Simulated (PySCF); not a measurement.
# Spinor energies of Rn⁵⁸⁺ (radon, charge +58)

Start: [Ar] 3d10. Calculated with PySCF 2.14 in an even-tempered Gaussian basis (15 s from 18 bohr⁻², ratio 2.8; 13 p from 23 bohr⁻², ratio 2.8; 8 d from 23 bohr⁻², ratio 2.8; 3 f from 84 bohr⁻², ratio 3): generalised Hartree-Fock with the X2C-1e Hamiltonian and a Gaussian nucleus; one run each with spin-orbit coupling (SO) switched off, then screened by Boettger's factors.

```
spinor shell  electrons  ε, spin-free (eV)  ε, screened SO (eV)  weight of nominal j (screened SO)  rms radius, screened SO (bohr)
       1s1/2          2          -102494.7            -102446.7                              1.000                          0.0169
       2s1/2          2           -21613.0             -21598.8                              1.000                          0.0682
       2p1/2          2           -18886.1             -20905.1                              1.000                          0.0574
       2p3/2          4           -18886.1             -18134.7                              1.000                          0.0661
       3s1/2          2            -7758.0              -7754.2                              1.000                           0.171
       3p1/2          2            -6965.9              -7450.5                              1.000                           0.163
       3p3/2          4            -6965.9              -6781.6                              1.000                           0.179
       3d3/2          4            -6232.5              -6316.5                              1.000                           0.155
```

Problem. Where does 3d5/2 lie, and what is the 3d spin-orbit splitting (screened SO)?

Solution. At -6175.7 eV, 140.84 eV above 3d3/2.

```tsv
quantity	spin-free	screened SO
E (hartree)	-20744.91877	-20795.28178
M_J	0	0
⟨J²⟩	0.000	0.000
⟨L²⟩	0.000	0.123
⟨S²⟩	0.000	0.123
```

Breit and QED terms are absent; they matter most for the inner s and p1/2 levels.

Densities and radii are taken from the X2C orbitals without a picture-change correction, which distorts them close to the nucleus.

Without spin-orbit coupling the j labels of p, d and f shells carry no meaning; the spin-free column gives the mean over the occupied spinors of each nl shell.
